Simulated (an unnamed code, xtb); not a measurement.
Final energies of Ge4, multiplicity 1 in kcal/mol relative to the start "butterfly", each level at its own relaxed geometry (xtb for GFN2-xTB, else the unnamed code in def2-TZVP; the unnamed code runs restricted). These are local relaxations, not a global search.

The structure taken as zero, at PBE-D3(BJ)/def2-TZVP:

```xyz
4

Ge     0.0000     1.3008    -0.0002
Ge     2.1022     0.0000     0.0002
Ge     0.0000    -1.3008    -0.0002
Ge    -2.1022     0.0000     0.0002
```
Charge 0, spin multiplicity 1.

```
start                                                                                             ends at PBE-D3(BJ) as  GFN2-xTB  PBE-D3(BJ)
-----------  ----------------------------------------------------------------------------------------------------------  --------  ----------
butterfly               network as at the start; planar, 5 bonds (2 Ge with 2 neighbours, 2 Ge with 3 neighbours) (D2h)       0.0         0.0
tetrahedron  network as at the start; three-dimensional, 6 bonds (4 Ge with 3 neighbours) [Ge]12=[Ge]3[Ge]1=[Ge]23 (Td)      29.5        40.3
```

The multiplicity was held at 1; other spin states were not compared, and one may lie lower.

These singlets are restricted; the higher structures may have open shells.
